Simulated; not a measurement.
Calculated with an electronic-structure code (gas phase, PBE0-D4/def2-TZVP geometries, no zero-point term in ΔE). CCSD(T)/CBS adds triple-zeta CCSD(T) − MP2 to the extrapolated MP2 energy (def2 sets, frozen cores). DFT in def2-TZVPP. One conformer a species, not always the lowest.

Consider the isomerisation: `CC([SiH3])S` → `CSC[SiH3]`.

**Question.** Is it downhill or uphill in electronic energy at CCSD(T)/CBS, and by how much? (An estimate is asked.)

**Answer.** The program gave: Uphill: ΔE = +4.8 kJ/mol.

**Question.** What do these levels give: BLYP-D4, B97M-V, r2SCANh-D4, r2SCAN0-D4, ωB97X-V, B2PLYP, PBE0, RPA@PBE/def2-TZVPP, CCSD(T)/def2-SVP, HF/def2-TZVPP, SCS-MP2/def2-TZVPP, MP2/def2-QZVPP? (Estimate.)

**Answer.** The program gave: BLYP-D4 3.0, B97M-V 4.0, r2SCANh-D4 2.6, r2SCAN0-D4 2.8, ωB97X-V 3.0, B2PLYP 1.7, PBE0 1.2, RPA@PBE/def2-TZVPP 7.8, CCSD(T)/def2-SVP 20.6, HF/def2-TZVPP -1.2, SCS-MP2/def2-TZVPP 5.1, MP2/def2-QZVPP 5.1 kJ/mol.

**Question.** What do rigid-rotor, harmonic-oscillator terms from PBE0-D4/def2-TZVP frequencies (298.15 K, 1 bar) make of the CCSD(T)/CBS value? (Best estimate.)

**Answer.** The calculation gave: ΔZPE = +2.6 kJ/mol, ΔH = +8.1 kJ/mol, ΔS = 13 J/(mol·K), ΔG = +4.2 kJ/mol. Modes under 50 cm⁻¹ make the entropy rough.

Largest T1 diagnostic among the species: 0.011.

In def2-TZVPP, CCSD(T) changes the Hartree–Fock value by +8.1 kJ/mol (the triples alone add +0.7 kJ/mol) and MP2 changes it by +7.6 kJ/mol. Leaving LDA and LC-ωPBE aside and taking each functional with its dispersion term where it has one, the values, not all of them listed here, spread over 2.4 kJ/mol, from B2PLYP to ωB97M-V. LDA lies +8.4 kJ/mol from PBE without D4.

Wall times of runs on species here (12 atoms): BLYP-D4/def2-TZVPP single point (2 runs), 2.1 s each; PBE0-D4/def2-TZVPP single point (2 runs), 3.1 s each; r2SCANh-D4/def2-TZVPP single point (2 runs), 5.5 s each; B97M-V/def2-TZVPP single point (2 runs), 9 to 9.5 s each; MP2/def2-QZVPP single point (2 runs), 23 to 24 s each; PBE0-D4/def2-TZVP vibrational analysis (2 runs), 2.2 to 2.3 min each. They ran on 4 threads of Arm Neoverse V2. The hosts were shared, so the times are rough. The program was a development build.
